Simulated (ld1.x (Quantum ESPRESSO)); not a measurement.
## sulfur: excitation energies, all-electron against TM

ld1.x (Quantum ESPRESSO) 7.5 input, shortened:

```
&input
   title='S', zed=16., rel=0, dft='PZ', iswitch=3,
   config='[Ne] 3s2 3p4'
 /
 &inputp
   pseudotype=2, tm=.true., lloc=0,
   nlcc=.true., new_core_ps=.true., rcore=0.75
 /
2
2P  2  1   6.00   0.00  0.85  0.85  0.0
2S  1  0   2.00   0.00  0.75  0.75  0.0
 &test
   configts(1)='2s2 2p6 3s2 3p4'
 /
```

Occupied shells without a wave of their own: 3p, 3s. They enter only through the test configuration that unscreens the potential, and ld1.x also counts them in the model core charge.

Energies are relative to the spin-unpolarised reference configuration 2s2 2p6 3s2 3p4; without spin polarisation the order of configurations can differ from experiment. Spin-polarised rows fill each open shell by Hund’s rule, majority spin first.

ld1.x takes every shell without a wave as core, so the model core holds the 3p, 3s electrons as well and exchange and correlation see them twice. This cancels in the reference configuration, but the file is broken for other ones, and its errors say nothing about a proper core correction.

| valence configuration | charge | ΔE all-electron (eV) | error AE − PS (meV) |
| --- | --- | --- | --- |
| 2s2 2p6 3s2 3p3 | +1 | 11.876 | -14 |
| 2s2 2p6 3s2 3p2 | +2 | 34.262 | -263 |
| 2s2 2p6 3s2 3p1 | +3 | 68.428 | -795 |
| 2s2 2p6 3s2 3p4.3 | -0.3 | -1.745 | -35 |
| 2s1 2p6 3s2 3p4 | +1 | 225.135 | -498 |
| 2s2 2p5 3s2 3p4 | +1 | 173.693 | +559 |
| 2s2 2p6 3s1 3p4 | +1 | 22.534 | -1227 |
| 2s2 2p6 3s2 3p4 (spin-polarised) | 0 | -0.706 | -235 |
| 2s2 2p6 3s2 3p3 (spin-polarised) | +1 | 9.912 | -737 |

The potential misses its own reference levels by up to 1.0 eV, so it is not fit for use.

Time and hardware: the calculation behind this needed 1 s of wall time on one thread (processor not recorded).
